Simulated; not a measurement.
The numbers below are computed, except where a source is named.
Species: U32+. Configuration: [Kr] 4d10 4f14. Code: a radial shooting solver on a logarithmic mesh with Libxc functionals. Model: Dirac Kohn-Sham, relativistic LDA (MacDonald-Vosko exchange, VWN5 correlation), spin-unpolarised, spherical densities, finite nucleus; Fermi nuclear charge, rms radius 5.8571 fm.

Unscreened Slater integrals over Kohn-Sham orbitals (cm^-1). Large and small components are both included.

\begin{tabular}{lr}
integral & value \\ \hline
F0(4f7/2,4f7/2) & 583450 \\
F2(4f7/2,4f7/2) & 304890 \\
F4(4f7/2,4f7/2) & 197850 \\
F6(4f7/2,4f7/2) & 144380 \\
F0(4f7/2,4f5/2) & 587370 \\
F2(4f7/2,4f5/2) & 306420 \\
F4(4f7/2,4f5/2) & 198730 \\
G2(4f7/2,4f5/2) & 303510 \\
G4(4f7/2,4f5/2) & 196930 \\
G6(4f7/2,4f5/2) & 143700 \\
F0(4f7/2,4d5/2) & 565250 \\
F2(4f7/2,4d5/2) & 281730 \\
F4(4f7/2,4d5/2) & 182780 \\
G1(4f7/2,4d5/2) & 301800 \\
G3(4f7/2,4d5/2) & 203280 \\
G5(4f7/2,4d5/2) & 147840 \\
F0(4f7/2,4d3/2) & 573920 \\
F2(4f7/2,4d3/2) & 287250 \\
G3(4f7/2,4d3/2) & 208720 \\
G5(4f7/2,4d3/2) & 151380 \\
F0(4f5/2,4f5/2) & 591400 \\
F2(4f5/2,4f5/2) & 308090 \\
F4(4f5/2,4f5/2) & 199720 \\
F0(4f5/2,4d5/2) & 568700 \\
F2(4f5/2,4d5/2) & 282000 \\
F4(4f5/2,4d5/2) & 182500 \\
G1(4f5/2,4d5/2) & 299030 \\
G3(4f5/2,4d5/2) & 201540 \\
G5(4f5/2,4d5/2) & 146600 \\
F0(4f5/2,4d3/2) & 577570 \\
F2(4f5/2,4d3/2) & 287750 \\
G1(4f5/2,4d3/2) & 312510 \\
G3(4f5/2,4d3/2) & 209270 \\
F0(4d5/2,4d5/2) & 556750 \\
F2(4d5/2,4d5/2) & 283900 \\
F4(4d5/2,4d5/2) & 192040 \\
F0(4d5/2,4d3/2) & 564620 \\
F2(4d5/2,4d3/2) & 287000 \\
G2(4d5/2,4d3/2) & 284920 \\
G4(4d5/2,4d3/2) & 192800 \\
F0(4d3/2,4d3/2) & 572970 \\
F2(4d3/2,4d3/2) & 290890 \\
\end{tabular}

Timing: the run behind this needed 0.13 s of wall time on one thread (processor not recorded).
